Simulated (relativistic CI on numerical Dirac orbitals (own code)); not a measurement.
One change at a time: Rn⁴⁶⁺

Base calculation: Dirac-Coulomb-Breit CI, KLI orbitals optimised for each configuration, a model potential for QED, unscaled Slater integrals.

Configuration list (outside the closed core [Ar] 3d10): 4s2.4p6.4d4, 4s2.4p6.4d3.4f, 4s2.4p5.4d5, 4s2.4p5.4d4.4f, 4s.4p6.4d5, 4s.4p6.4d4.4f, 4s2.4p6.4d3.5s, 4s2.4p6.4d2.4f.5s, 4s2.4p6.4d3.5p, 4s2.4p6.4d3.5d, 4s2.4p5.4d4.5s, 4p6.4d5.4f, 4s2.4p6.4d3.5f, 4s.4p6.4d3.4f.5s, 4s2.4p6.4d2.5s.5p, 4s2.4p6.4d3.6s, 4s2.4p6.4d3.6p, 4p6.4d5.5p, 4p6.4d6, 4p5.4d7, 4p5.4d6.4f, 4s2.4p6.4d2.5s2, 4s2.4p6.4d.4f.5s2, 4s2.4p5.4d2.4f.5s2, 4s.4p6.4d2.4f.5s2. Double excitations out of closed p, d and f shells are left out; levels of such configurations are missing from the list, as are those of other unlisted configurations, and high levels can miss mixing partners. These lack a partner that the ground configuration has and come out too high: 4s2.4p5.4d4.5s.

Variants: (1) QED terms removed; (2) only the first configuration. Shifts of the energy above 4s2.4p6.4d4 3P_0, in cm⁻¹, for the lowest level and the first level of each name with at least 55 % of one term (blank where a level changes its place among those of its configuration and J or its character, or is not in the variant):

```csv
Level,Base,Δ(1),Δ(2)
4s2.4p6.4d4 3P_0,0,0,0
4s2.4p6.4d4 5D_1,287435,-767,+1747
4s2.4p6.4d4 5D_0,613659,-1519,+2756
4s2.4p6.4d4 3H_5,648896,-1524,+6447
4s2.4p6.4d4 3G_5,985609,-2289,+6282
4s2.4p6.4d4 1S_0,1059074,-2231,+6854
4s2.4p6.4d4 3P_1,1091708,-2273,+762
4s2.4p6.4d4 1G_4,1096621,-2277,+845
```

At this charge energies of transitions that change n are usually good to better than 1 %, and those within a shell (Δn = 0) to a few per cent.

Ionisation energy from the two ground configurations alone: base 2467.57 eV. The NIST ASD value (theoretical) is 2467 eV.

LS names give the leading component of a level, which can be under half, so a name can repeat, a term be missing and a line seem to break the LS rules.

Timing: 3 timed runs behind this took 0.06 to 18 s of wall time each, on one thread of Arm Neoverse N1 or Arm Neoverse V2. The hosts were shared with other jobs.
